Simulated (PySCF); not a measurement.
Isomers of C5H11ClOSi2.

All values: PBE0/pcSseg-1 (PySCF) at GFN2-xTB geometries, gas phase, one conformer each.

Task: Rank by HOMO–LUMO gap, lowest first.
A. `[SiH3:1][O:2][C@@H:3]1[CH:4]=[CH:5][C@@H:6]([Cl:7])[C@@H:8]1[SiH3:9]` with Si1–O2–C3–C4 -77°, O2–C3–C4–C5 -127°, C4–C5–C6–Cl7 -104°, C5–C6–C8–Si9 95°, O2–C3–C8–C6 138°
B. `[CH2:1]=[CH:2][Si@@H:3]([CH2:4][Cl:5])[C:6](=[CH2:7])[O:8][SiH3:9]` with C1–C2–Si3–C4 -123°, C2–Si3–C4–Cl5 -63°, C2–Si3–C6–C7 103°, Si3–C6–O8–Si9 177°
C. `[CH2:1]=[C:2]([CH3:3])[C@@H:4]1[CH2:5][SiH2:6][O:7][Si@@H:8]1[Cl:9]` with C1–C2–C4–C5 -130°, C2–C4–C5–Si6 -98°, C4–C5–Si6–O7 -20°, C5–Si6–O7–Si8 4°, Si6–O7–Si8–Cl9 130°
D. `[CH3:1][CH2:2][C:3]([C:4](=[O:5])[Cl:6])=[C:7]([SiH3:8])[SiH3:9]` with C1–C2–C3–C4 -82°, C2–C3–C4–O5 178°
E. `[CH2:1]=[CH:2][CH2:3][C@@H:4]1[CH2:5][SiH2:6][O:7][Si@@H:8]1[Cl:9]` with C1–C2–C3–C4 -113°, C2–C3–C4–C5 -174°, C3–C4–C5–Si6 -158°, C4–C5–Si6–O7 25°, C5–Si6–O7–Si8 -7°, Si6–O7–Si8–Cl9 109°
F. `[CH3:1][C:2](=[O:3])[C@@H:4]1[CH2:5][C@@H:6]([Cl:7])[SiH2:8][SiH2:9]1` with C1–C2–C4–C5 -124°, C2–C4–C5–C6 -52°, C4–C5–C6–Cl7 -162°, C5–C6–Si8–Si9 5°, C6–Si8–Si9–C4 20°

Result: D (5.52 eV), F (6.39 eV), B (6.90 eV), A (7.05 eV), C (7.25 eV), E (7.73 eV).

Task: Rank by the lowest Hirshfeld charge on any atom, highest value first.
A. `[CH2:1]=[CH:2][CH2:3][C@@H:4]1[CH2:5][SiH2:6][O:7][Si@@H:8]1[Cl:9]` with C1–C2–C3–C4 -113°, C2–C3–C4–C5 -174°, C3–C4–C5–Si6 -158°, C4–C5–Si6–O7 25°, C5–Si6–O7–Si8 -7°, Si6–O7–Si8–Cl9 109°
B. `[CH3:1][SiH2:2]/[CH:3]=[C:4](/[Cl:5])[C:6](=[O:7])[CH2:8][SiH3:9]` with C1–Si2–C3–C4 -78°, C3–C4–C6–O7 6°, C4–C6–C8–Si9 -71°
C. `[CH2:1]=[CH:2]/[C:3](=[CH:4]/[SiH2:5][O:6][CH3:7])[SiH2:8][Cl:9]` with C1–C2–C3–C4 165°, C3–C4–Si5–O6 174°, C4–Si5–O6–C7 -179°, C2–C3–Si8–Cl9 86°
D. `[CH3:1][CH2:2][C:3]([C:4](=[O:5])[Cl:6])=[C:7]([SiH3:8])[SiH3:9]` with C1–C2–C3–C4 -82°, C2–C3–C4–O5 178°
E. `[CH2:1]=[CH:2][Si@@H:3]([CH2:4][Cl:5])[C:6](=[CH2:7])[O:8][SiH3:9]` with C1–C2–Si3–C4 -123°, C2–Si3–C4–Cl5 -63°, C2–Si3–C6–C7 103°, Si3–C6–O8–Si9 177°

Result: D (-0.153 e), E (-0.191 e), B (-0.213 e), C (-0.225 e), A (-0.319 e).

Task: Rank by the lowest IAO charge on any atom, lowest value first.
A. `[CH2:1]=[CH:2][CH2:3][C@@H:4]1[CH2:5][SiH2:6][O:7][Si@@H:8]1[Cl:9]` with C1–C2–C3–C4 -113°, C2–C3–C4–C5 -174°, C3–C4–C5–Si6 -158°, C4–C5–Si6–O7 25°, C5–Si6–O7–Si8 -7°, Si6–O7–Si8–Cl9 109°
B. `[CH3:1][SiH2:2]/[CH:3]=[C:4](/[Cl:5])[C:6](=[O:7])[CH2:8][SiH3:9]` with C1–Si2–C3–C4 -78°, C3–C4–C6–O7 6°, C4–C6–C8–Si9 -71°
C. `[CH3:1][CH2:2][C:3]([C:4](=[O:5])[Cl:6])=[C:7]([SiH3:8])[SiH3:9]` with C1–C2–C3–C4 -82°, C2–C3–C4–O5 178°
D. `[SiH3:1][O:2][C@@H:3]1[CH:4]=[CH:5][C@@H:6]([Cl:7])[C@@H:8]1[SiH3:9]` with Si1–O2–C3–C4 -77°, O2–C3–C4–C5 -127°, C4–C5–C6–Cl7 -104°, C5–C6–C8–Si9 95°, O2–C3–C8–C6 138°
E. `[OH:1][CH2:2][CH2:3][C:4]1=[C:5]([CH2:6][Cl:7])[SiH2:8][SiH2:9]1` with H–O1–C2–C3 54°, O1–C2–C3–C4 -74°, C2–C3–C4–C5 94°, C4–C5–C6–Cl7 -107°
F. `[CH3:1][CH2:2]/[C:3]([SiH3:4])=[C:5](/[SiH3:6])[C:7](=[O:8])[Cl:9]` with C1–C2–C3–Si4 -80°, C3–C5–C7–O8 -51°

Result: A (-0.888 e), B (-0.707 e), D (-0.634 e), E (-0.547 e), C (-0.468 e), F (-0.408 e).

All values together:

| SMILES | μ (D) | HOMO (eV) | LUMO (eV) | lowest IAO charge (e) | highest IAO charge (e) | lowest Hirshfeld charge (e) | highest Hirshfeld charge (e) |
| --- | --- | --- | --- | --- | --- | --- | --- |
| [SiH3]O[C@@H]1C=C[C@@H](Cl)[C@@H]1[SiH3] | 2.20 | -7.78 | -0.73 | -0.634 (O) | +0.867 (Si) | -0.189 (O) | +0.389 (Si) |
| C[SiH2]/C=C(/Cl)C(=O)C[SiH3] | 1.83 | -7.79 | -2.28 | -0.707 (C) | +0.784 (Si) | -0.213 (C) | +0.318 (Si) |
| CC(=O)[C@@H]1C[C@@H](Cl)[SiH2][SiH2]1 | 3.92 | -7.46 | -1.07 | -0.469 (C) | +0.488 (Si) | -0.190 (O) | +0.239 (Si) |
| C=CC[C@@H]1C[SiH2]O[Si@@H]1Cl | 2.51 | -7.60 | 0.12 | -0.888 (O) | +1.113 (Si) | -0.319 (O) | +0.411 (Si) |
| CCC(C(=O)Cl)=C([SiH3])[SiH3] | 2.81 | -8.30 | -2.78 | -0.468 (C) | +0.613 (Si) | -0.153 (O) | +0.315 (Si) |
| C=C(C)[C@@H]1C[SiH2]O[Si@@H]1Cl | 2.48 | -7.03 | 0.23 | -0.888 (O) | +1.116 (Si) | -0.318 (O) | +0.410 (Si) |
| OCCC1=C(CCl)[SiH2][SiH2]1 | 2.98 | -7.56 | -1.07 | -0.547 (O) | +0.441 (Si) | -0.234 (O) | +0.236 (Si) |
| CC/C([SiH3])=C(/[SiH3])C(=O)Cl | 3.00 | -8.11 | -2.15 | -0.408 (C) | +0.591 (Si) | -0.181 (O) | +0.316 (Si) |
| C=C[Si@@H](CCl)C(=C)O[SiH3] | 2.83 | -7.32 | -0.42 | -0.594 (O) | +0.916 (Si) | -0.191 (O) | +0.390 (Si) |
| C=C/C(=C/[SiH2]OC)[SiH2]Cl | 1.66 | -7.13 | -1.58 | -0.636 (O) | +0.994 (Si) | -0.225 (O) | +0.380 (Si) |

Conformers: `[SiH3:1][O:2][C@@H:3]1[CH:4]=[CH:5][C@@H:6]([Cl:7])[C@@H:8]1[SiH3:9]` with Si1–O2–C3–C4 -77°, O2–C3–C4–C5 -127°, C4–C5–C6–Cl7 -104°, C5–C6–C8–Si9 95°, O2–C3–C8–C6 138°; `[CH3:1][SiH2:2]/[CH:3]=[C:4](/[Cl:5])[C:6](=[O:7])[CH2:8][SiH3:9]` with C1–Si2–C3–C4 -78°, C3–C4–C6–O7 6°, C4–C6–C8–Si9 -71°; `[CH3:1][C:2](=[O:3])[C@@H:4]1[CH2:5][C@@H:6]([Cl:7])[SiH2:8][SiH2:9]1` with C1–C2–C4–C5 -124°, C2–C4–C5–C6 -52°, C4–C5–C6–Cl7 -162°, C5–C6–Si8–Si9 5°, C6–Si8–Si9–C4 20°; `[CH2:1]=[CH:2][CH2:3][C@@H:4]1[CH2:5][SiH2:6][O:7][Si@@H:8]1[Cl:9]` with C1–C2–C3–C4 -113°, C2–C3–C4–C5 -174°, C3–C4–C5–Si6 -158°, C4–C5–Si6–O7 25°, C5–Si6–O7–Si8 -7°, Si6–O7–Si8–Cl9 109°; `[CH3:1][CH2:2][C:3]([C:4](=[O:5])[Cl:6])=[C:7]([SiH3:8])[SiH3:9]` with C1–C2–C3–C4 -82°, C2–C3–C4–O5 178°; `[CH2:1]=[C:2]([CH3:3])[C@@H:4]1[CH2:5][SiH2:6][O:7][Si@@H:8]1[Cl:9]` with C1–C2–C4–C5 -130°, C2–C4–C5–Si6 -98°, C4–C5–Si6–O7 -20°, C5–Si6–O7–Si8 4°, Si6–O7–Si8–Cl9 130°; `[OH:1][CH2:2][CH2:3][C:4]1=[C:5]([CH2:6][Cl:7])[SiH2:8][SiH2:9]1` with H–O1–C2–C3 54°, O1–C2–C3–C4 -74°, C2–C3–C4–C5 94°, C4–C5–C6–Cl7 -107°; `[CH3:1][CH2:2]/[C:3]([SiH3:4])=[C:5](/[SiH3:6])[C:7](=[O:8])[Cl:9]` with C1–C2–C3–Si4 -80°, C3–C5–C7–O8 -51°; `[CH2:1]=[CH:2][Si@@H:3]([CH2:4][Cl:5])[C:6](=[CH2:7])[O:8][SiH3:9]` with C1–C2–Si3–C4 -123°, C2–Si3–C4–Cl5 -63°, C2–Si3–C6–C7 103°, Si3–C6–O8–Si9 177°; `[CH2:1]=[CH:2]/[C:3](=[CH:4]/[SiH2:5][O:6][CH3:7])[SiH2:8][Cl:9]` with C1–C2–C3–C4 165°, C3–C4–Si5–O6 174°, C4–Si5–O6–C7 -179°, C2–C3–Si8–Cl9 86°.

Timing: 10 timed runs behind this (PBE0/pcSseg-1 NMR shielding; inputs of 20 atoms) took 51 s to 2 min of wall time each (median 74 s), on one thread of various Arm Neoverse processors. The hosts were shared with other jobs, which can slow a run.
